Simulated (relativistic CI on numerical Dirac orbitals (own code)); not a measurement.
**Cubic crystal-field splitting of No3+ by operator equivalents**

Problem. No3+ (5f13) sits in a cubic field with the Wybourne parameters B⁴₀ = 2810 and B⁶₀ = 1090 cm⁻¹. Find the levels of its ground J multiplet, neglecting the mixing with the other J.

Working.
1. One f hole has the ground level ²F7/2 with g_J = 8/7 and the Stevens factors β = −2/1155 and γ = 4/27027.
2. Stevens form: B₄ = β B⁴₀/8 = -0.6082 and B₆ = γ B⁶₀/16 = 0.01008 cm⁻¹, in H = B₄(O₄⁰ + 5O₄⁴) + B₆(O₆⁰ − 21O₆⁴).
3. For J = 7/2 the eigenvalues are E(Γ6) = 840B₄ − 25200B₆ = -765.0, E(Γ7) = −1080B₄ − 15120B₆ = 504.4 and E(Γ8) = 120B₄ + 20160B₆ = 130.3 cm⁻¹.
4. Order and energies above the lowest: Γ6 0.0, Γ8 895.3, Γ7 1269.4 cm⁻¹. A Γ6 ground doublet has the isotropic |g| = 2.667.

Check. Diagonalising spin-orbit coupling (free-ion gap 18219 cm⁻¹, from a Dirac-Coulomb-Breit calculation) and field together in all 14 states gives Γ6 0.0, Γ8 870.3, Γ7 1268.8 cm⁻¹, with |g| = 2.667. The other multiplet starts at 18742 cm⁻¹; the differences from the hand values come from J mixing and grow with the ratio of the field to that gap.
